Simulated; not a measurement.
C2H6AlGaO (`C[C](=O)[AlH][GaH2]`), 11 atoms. Charge 0, multiplicity 1. Correlated methods include outer-core shells of Ga, which these sets cover unevenly. Scalar relativity is left out up to krypton. All runs use 4 threads of an Arm Neoverse V2 on a shared host. Correlated methods freeze the cores.

Question: How many basis functions does each run have, and how long does it take? RKS PBE-D4/def2-TZVPP energy and forces; RKS PBE0-D4/def2-SVP energy; RKS PBE0-D4/def2-QZVPP energy; RHF-CCSD(T)/def2-SVP energy; RKS ωB97M-V/def2-QZVPP energy; RKS SPW92 (LDA)/def2-TZVPP energy; RKS ωB97M-V/def2-SVP energy; RHF-CCSD(T)/def2-TZVPP energy; RKS PBE0-D4/def2-TZVP frequencies; RKS PBE-QIDH (frozen core)/def2-TZVPP energy; RKS HSE06 (plane-wave form)-D4/def2-TZVPP energy; direct RPA on PBE orbitals/def2-TZVPP energy. (An estimate is asked.)

Answer: The calculation gave: Other jobs shared the machine, so times are rough.

```csv
level,job,functions,wall time,peak host memory (GiB)
RKS SPW92 (LDA)/def2-TZVPP,energy,267,1.4 s,0.38
RKS PBE0-D4/def2-SVP,energy,122,1.4 s,0.28
RKS PBE-D4/def2-TZVPP,energy and forces,267,2.7 s,0.38
RKS HSE06 (plane-wave form)-D4/def2-TZVPP,energy,267,4 s,0.85
direct RPA on PBE orbitals/def2-TZVPP,energy,267,6.5 s,0.7
RKS PBE-QIDH (frozen core)/def2-TZVPP,energy,267,6.5 s,0.77
RKS ωB97M-V/def2-SVP,energy,122,6.5 s,0.42
RHF-CCSD(T)/def2-SVP,energy,122,9 s,0.66
RKS PBE0-D4/def2-QZVPP,energy,510,11 s,2.3
RKS ωB97M-V/def2-QZVPP,energy,510,25 s,2.7
RKS PBE0-D4/def2-TZVP,frequencies,214,3.3 min,0.67
RHF-CCSD(T)/def2-TZVPP,energy,267,3.7 min,6.6
```
